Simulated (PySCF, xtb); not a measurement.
B(Cl)(H)(iPr) (C3H8BCl), SMILES CC(C)BCl.

The structure is a stationary point at ωB97X-D3(BJ)/def2-SVP. One conformer was computed; it need not be the lowest.

Level of theory: PySCF with C-PCM-ωB97X/def2-SVP.

The values are the electrostatic part of the solvation free energy, E(continuum) − E(gas) at the gas-phase geometry, in a cavity of scaled van der Waals radii (PySCF's table); cavitation and dispersion terms are not included. In vacuum the orbital gap is 11.74 eV. The dipole moment in vacuum is 1.21 D.

Computed values in water (ε = 78.36), n-hexane (ε = 1.88), acetonitrile (ε = 35.69):
```csv
solvent,ε,ΔG(elec) (kcal/mol),dipole (D),gap (eV)
water,78.36,-1.2,1.55,11.82
n-hexane,1.88,-0.5,1.36,11.78
acetonitrile,35.69,-1.2,1.55,11.82
```

For comparison, GFN2-xTB/ALPB(water) (xtb, at the GFN2-xTB geometry, all terms of that model) gives -1.1 kcal/mol.
